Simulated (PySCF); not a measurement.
Species: H16O8Y (charge +3), charge 3, multiplicity 1, gas phase. Level: PBE-D3(BJ)/def2-TZVP // PBE-D3(BJ)/def2-SVP (PySCF). The multiplicity was assumed; other spin states weren't computed. def2 core potentials replace the inner electrons of Y. The geometry has S8 symmetry (within 0.05 Å) and had no frequency check at the DFT level, so a distortion to lower symmetry isn't ruled out. 1 Ha = 27.2114 eV.

Relaxed geometry of the parent:
```xyz
25

Y     -0.0002    -0.0001    -0.0002
O      2.0056    -0.0274     1.3128
H      2.1978    -0.6123     2.0774
H      2.8094     0.5262     1.2075
O      0.0006     2.0031     1.3163
H     -0.5523     2.8066     1.2055
H      0.5736     2.1932     2.0904
O     -2.0348     0.0034     1.2681
H     -2.8359    -0.5481     1.1351
H     -2.2440     0.5744     2.0388
O     -0.0296    -2.0275     1.2784
H      0.5259    -2.8288     1.1648
H     -0.6198    -2.2323     2.0358
O      1.4519     1.4303    -1.2627
H      1.6252     2.3880    -1.1348
H      2.0117     1.1701    -2.0260
O     -1.4007     1.4483    -1.2985
H     -2.3607     1.6239    -1.1925
H     -1.1219     2.0068    -2.0562
O     -1.4230    -1.4063    -1.3218
H     -1.9654    -1.1317    -2.0927
H     -1.5992    -2.3662    -1.2158
O      1.4299    -1.4240    -1.2934
H      2.3872    -1.6015    -1.1687
H      1.1687    -1.9682    -2.0675
```

| state (all at the geometry of the parent) | total energy (Ha) |
|---|---|
| parent, N electrons | -648.67619 |
| N − 1 electrons | -647.87070 |
| N + 1 electrons | -649.06541 |

The Kohn–Sham HOMO–LUMO gap of the parent is 6.76 eV, and the atom farthest from the centroid lies 3.1 Å from it.

Problem. Work out the vertical ionisation energy, the vertical electron affinity and the fundamental gap. Read what the fundamental gap exceeds the Kohn–Sham gap by as a charging energy e²/C, and give C and the radius of a conducting sphere of that capacitance.

Solution. IE = E(N − 1) − E(N) = 0.80549 Ha = 21.92 eV. EA = E(N) − E(N + 1) = 0.38922 Ha = 10.59 eV. Both are measured against an electron at rest far away. Fundamental gap IE − EA = 11.33 eV. Charging energy U = 11.33 − 6.76 = 4.57 eV. C = e²/U = 0.1602 aF·eV / 4.57 eV = 0.035 aF. A sphere has C = 4πε₀R, so R = 14.40 eV·Å / U = 3.2 Å, against 3.1 Å to the farthest nucleus. The reading is a model: it holds as far as a semilocal functional adds the electron as a classical charge, and a dielectric around the species lowers U.
